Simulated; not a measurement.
Reactions of `C=NB(F)Cl`.

Computed with an electronic-structure code on PBE0-D4/def2-TZVP structures; ΔE is electronic, products minus reactants. CCSD(T)/CBS is the MP2 limit (def2-TZVPP, def2-QZVPP) plus CCSD(T) − MP2 in def2-TZVPP, frozen cores. This one scheme is used for every species. DFT in def2-TZVPP. B3LYP here is the variant with VWN-RPA as its local correlation; programs differ in this. def2 core potentials past Kr. For Br, In, Sn, Ti outer-core shells are correlated without core-valence functions, which leaves a few kJ/mol of doubt a bond. Scalar relativity is left out up to krypton. Each species was taken in one conformer, which may not be the lowest.

| reaction | CCSD(T)/CBS(def2) (kJ/mol) |
| --- | --- |
| `C=NB(F)Cl` + `CCCF` → `CCB(F)Cl` + `C=NCF` | ? |
| `C=NB(F)Cl` + `C=C=CC` → `C=NBF` + `C=C=CCCl` | 139 |
| `C=NB(F)Cl` + `FC(F)(F)[O][SnH3]` → `FB(Cl)OC(F)(F)F` + `C=[N][SnH3]` | 20 |
| `C=NB(F)Cl` + `N=C=O` → `O=C=NB(F)Cl` + `C=N` | -29 |
| `C=NB(F)Cl` + `CCOC` → `CCOB(F)Cl` + `C=NC` | -96 |
| `C=NB(F)Cl` + `CC#C[SiH2]C` → `C[SiH2]B(F)Cl` + `C=NC#CC` | 181 |
| `C=NB(F)Cl` + `[Cl][Ti]([Cl])([Cl])[Br]` → `C=NB(F)Br` + `[Cl][Ti]([Cl])([Cl])[Cl]` | 12 |
| `C=NB(F)Cl` + `[SiH3][SnH2][Cl]` → `C=NB(F)[SiH3]` + `[Cl][SnH2][Cl]` | ? |
| `C=NB(F)Cl` + `[OH][InH2]` → `C=NB(O)F` + `[Cl][InH2]` | -129 |
| `C=NB(F)Cl` + `BN` → `NB(F)Cl` + `BN=C` | ? |

(1) Fill in the missing values. (Estimate.)

Largest T1 diagnostic: 0.025, for `[Cl][Ti]([Cl])([Cl])[Cl]`.

Results:

(1) The calculation gave: `C=NB(F)Cl` + `CCCF` → `CCB(F)Cl` + `C=NCF`: +59.1 kJ/mol; `C=NB(F)Cl` + `[SiH3][SnH2][Cl]` → `C=NB(F)[SiH3]` + `[Cl][SnH2][Cl]`: +33.4 kJ/mol; `C=NB(F)Cl` + `BN` → `NB(F)Cl` + `BN=C`: -22.4 kJ/mol.

Wall times of runs on species here (4 to 13 atoms): PBE0-D4/def2-TZVPP single point (31 runs), 0.65 to 7.5 s each on 2 to 4 threads; PBE0-D4/def2-TZVP vibrational analysis (27 runs), 5.5 s to 6.1 min each on 2 to 4 threads, plus one NVIDIA H100 GPU for one of the runs. They ran on various AMD EPYC, Arm Neoverse and Intel Xeon processors (where recorded). Some hosts and some GPUs were shared, and the program was a development build.
